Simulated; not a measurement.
A geometry optimisation was started from the structure below. C2H10Ge2 (intended: SMILES [CH3][GeH2][GeH2][CH3]), torsions set: C1-Ge2-Ge3-C4 = 180 deg, H5-C1-Ge2-Ge3 = 60 deg, Ge2-Ge3-C4-H12 = 60 deg.

```xyz
14

C     -0.2042     1.5497    -2.0679
Ge    -0.8948     0.6000    -0.5190
Ge     0.8953    -0.5980     0.5204
C      0.2046    -1.5478     2.0693
H      0.2258     0.8212    -2.7854
H      0.5830     2.2612    -1.7446
H     -1.0299     2.1066    -2.5565
H     -1.4963     1.6135     0.4873
H     -1.9881    -0.3998    -0.9741
H      1.4864    -1.6171    -0.4865
H      1.9963     0.3966     0.9682
H     -0.5832    -2.2581     1.7449
H     -0.2246    -0.8202     2.7881
H      1.0296    -2.1077     2.5558
```
Charge 0, spin multiplicity 1.

The numbers are results of B3LYP (VWN5)/def2-TZVP, restricted, not measurements.

After 5 energy evaluations the energy has fallen by 10.29 kJ/mol and the intended bonds are there. The end point (C2h): minimum. The set torsions now read 180, 60, 60°.

Final geometry:
```xyz
14

C     -0.2220     1.6117    -2.1471
Ge    -0.8855     0.6290    -0.5665
Ge     0.8850    -0.6308     0.5652
C      0.2225    -1.6096     2.1487
H      0.2014     0.9179    -2.8733
H      0.5486     2.3243    -1.8533
H     -1.0409     2.1555    -2.6183
H     -1.5204     1.6323     0.4250
H     -2.0075    -0.3408    -1.0063
H      1.5155    -1.6372    -0.4260
H      2.0102     0.3370     1.0010
H     -0.5503    -2.3207     1.8574
H     -0.1978    -0.9138     2.8747
H      1.0411    -2.1547     2.6188
```

Bonds are judged by distance (1.2 times the sum of covalent radii, 1.32 for bridging hydrogen, 1.5 where pieces are held stiffly; atoms across a flat four-ring of two O, N, S or halogen bridges, and doubly bridged s-block atoms, are not joined).
